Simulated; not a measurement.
Neutral neptunium, 93 electrons, occupied as [Rn] 5f4 6d1 7s2.

All-electron calculation, scalar-relativistic Kohn-Sham, LDA (Slater exchange, Perdew-Wang correlation), spin-polarised, spherical densities, point nucleus; open shells are filled with parallel spins first (spin-orbit coupling, left out, can overturn this in heavy ions). Program: a radial shooting solver on a logarithmic mesh with Libxc functionals.

Energy parts (eV):
total: -782412.74
kinetic: 925544.75
electron-nucleus: -1985951.06
Hartree: 290704.85
exchange-correlation: -12711.28

Orbitals (lengths in bohr, moments of r in powers of bohr):
orbital  occ.  eigenvalue (eV)      <r>
1s up       1        -119141.7  0.01342
1s down     1        -119141.7  0.01342
2s up       1        -22370.54  0.05637
2s down     1        -22370.51  0.05637
2p up       3        -18507.31  0.05270
2p down     3        -18507.29  0.05270
3s up       1        -5668.804   0.1455
3s down     1        -5668.436   0.1455
3p up       3        -4600.107   0.1500
3p down     3        -4599.726   0.1500
3d up       5        -3690.767   0.1365
3d down     5        -3690.457   0.1365
4s up       1        -1453.917   0.3147
4s down     1        -1453.632   0.3147
4p up       3        -1105.130   0.3397
4p down     3        -1104.867   0.3397
4d up       5        -760.5222   0.3522
4d down     5        -760.2336   0.3522
4f up       7        -396.9662   0.3475
4f down     7        -396.5646   0.3474
5s up       1        -326.3953   0.6526
5s down     1        -325.0990   0.6516
5p up       3        -217.7744   0.7360
5p down     3        -216.1231   0.7346
5d up       5        -105.3185   0.8627
5d down     5        -103.3060   0.8607
5f up       4          -5.1672    1.399
5f down     0          -3.0441    1.443
6s up       1         -50.9755    1.432
6s down     1         -48.7743    1.438
6p up       3         -24.7964    1.775
6p down     3         -22.9431    1.793
6d up       1          -2.7687    3.133
6d down     0          -1.8292    3.441
7s up       1          -4.7021    3.905
7s down     1          -4.0917    4.075

The highest occupied level is 6d up at -2.769 eV. The configuration is held as typed, so some empty levels lie below it. For comparison, the ionisation energy in NIST's Atomic Spectra Database is 6.266 eV (measured). In exact Kohn-Sham theory the highest level is minus the ionisation energy, but local and semilocal functionals leave it too shallow, through self-interaction and a potential that decays too fast; potentials with the right tail come closer. The density falls to 0.001 e/bohr^3 at r = 5.30 bohr. Summed over all electrons, <r^2> = 101.6 bohr^2, which gives a Langevin (diamagnetic) susceptibility term of -80.5 x 10^-6 cm^3/mol. Spin moment in Bohr magnetons: 5.

Time and hardware: the calculation behind this needed 0.31 s on one thread (processor not recorded).
